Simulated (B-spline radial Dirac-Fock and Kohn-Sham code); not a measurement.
Cross section and asymmetry of the 6s subshell of Bk²⁺

System: berkelium as Bk²⁺, configuration [Rn] 5f9. The computed 6s threshold is 76.79 eV; without correlation, outer thresholds are uncertain by 1 to 2 eV. With an open shell the threshold is an average over the terms of the final ion.

Calculated with a radial atomic solver, using a relativistic central-field model (Hartree-Slater potential of the initial state, Latter tail, multipole expansion of the photon field, Dirac-Fock thresholds). Interchannel coupling and autoionising resonances are not included, so magnitudes near threshold are approximate.

```
kinetic energy (eV)  σ (Mb)      β
                1.5   0.186  -0.48
                2.3   0.181  -0.49
                3.7   0.174  -0.52
                5.7   0.164  -0.57
                9.0   0.150  -0.63
               14.0   0.131  -0.70
               21.9   0.108  -0.79
               34.2  0.0839  -0.84
               53.5  0.0614  -0.76
               83.7  0.0441  -0.45
              130.9  0.0321   0.03
              204.6  0.0224   0.47
              319.9  0.0151   0.83
```

The cross section shows no minimum in this range. It is largest at the lowest energy, 0.186 Mb. β ranges from -0.84 (at 34.2 eV) to 0.98.
